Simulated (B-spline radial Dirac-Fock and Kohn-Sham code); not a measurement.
Rf⁸⁶⁺: L2-M23M23 lines in intermediate coupling

System: Rf⁸⁶⁺, configuration 1s2 2s2 2p6 3s2 3p6 (predicted ground configuration).

These are calculated numbers from a B-spline atomic structure program; the model is Dirac-Fock energy differences between relaxed states, corrected for Breit and QED terms. The two-hole levels come from diagonalising the Coulomb interaction among the jj configurations; intensities are independent-particle Coulomb rates. Kinetic energies are from the vacuum level. No correlation.

```
kinetic energy (eV)  J  leading jj holes (weight)  leading LS term (weight)  intensity (%)
             8031.0  0                M2M2 (1.00)                ³P0 (0.66)           31.0
             9999.3  2                M2M3 (1.00)                ¹D2 (0.67)           46.5
            10014.1  1                M2M3 (1.00)                ³P1 (1.00)           21.6
            11933.1  0                M3M3 (1.00)                ¹S0 (0.66)            0.5
            11963.9  2                M3M3 (1.00)                ³P2 (0.67)            0.4
```

The strongest line, by its leading LS label ¹D2, lies at 9999.3 eV. The mean weight of the leading component is 1.00 in jj and 0.73 in LS coupling, so jj labels describe these levels better.
